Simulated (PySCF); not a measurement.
Species: trans-Ru(SiH3)2(CO)4, C₄H₆O₄RuSi₂ (singlet state).
SMILES: `[O+]#[C-]->[Ru]([SiH3])([SiH3])(<-[C-]#[O+])(<-[C-]#[O+])<-[C-]#[O+]`

Theory: PySCF 2.14.0, density-fitted response routines, TDDFT CAM-B3LYP/def2-SVPD, vertical, gas phase, core orbitals frozen in the response, def2 core potentials past Kr. Isolated species at its PBE0-D3(BJ)/def2-SVP geometry, gas phase. Spin–orbit coupling is left out.

Broadening: Gaussians 0.25 eV wide at half height, area fixed by f = 4.319×10⁻⁹ ∫ε dν̃. The width is an assumption, not a result. The curve ends short of the highest state used, and states not computed would add to its high-energy end.

(E (eV), ε (L mol⁻¹ cm⁻¹)): (3.74, 0), (3.77, 0), (3.80, 0), (3.84, 0), (3.87, 0), (3.90, 0), (3.93, 0), (3.96, 0), (3.99, 0), (4.02, 0), (4.05, 0), (4.09, 0), (4.12, 0), (4.15, 0), (4.18, 0), (4.21, 0), (4.24, 0), (4.27, 0), (4.30, 0), (4.34, 0), (4.37, 0), (4.40, 0), (4.43, 0), (4.46, 0), (4.49, 0), (4.52, 0), (4.55, 0), (4.59, 0), (4.62, 0), (4.65, 1), (4.68, 1), (4.71, 1), (4.74, 2), (4.77, 3), (4.80, 5), (4.84, 8), (4.87, 11), (4.90, 15), (4.93, 18), (4.96, 21), (4.99, 23), (5.02, 23), (5.05, 21), (5.09, 18)

(1) Locate the maxima and give the states behind the curve.

(2) On this curve, what absorbance would a 10⁻⁴ mol/L sample give at 248 nm over a 1 cm path?

## Answers

(1) 248 nm (5.00 eV), ε about 23, made up of S4 (99%) (ε in L mol⁻¹ cm⁻¹; maxima over ε = 5, shares over 10%). The states used: S1 4.12 eV (f 0.0000); S2 4.12 eV (f 0.0000); S3 4.79 eV (f 0.0000); S4 5.00 eV (f 0.0002); S5 5.29 eV (f 0.0001); S6 5.36 eV (f 0.0000); S7 5.48 eV (f 0.0081); S8 5.67 eV (f 0.020); S9 5.69 eV (f 0.013).

(2) 248 nm is 4.999 eV, where ε is about 23 L mol⁻¹ cm⁻¹, so A = ε c l ≈ 0.0023 (Beer–Lambert, with the gas-phase spectrum and the assumed width).

On one thread, AMD EPYC 7R43 (x86_64), no GPU, shared host with 256 logical CPUs at a one-minute load of 81, this took 3.1 min wall (grids of density and orbitals included) and 1.9 GiB of memory at its peak.
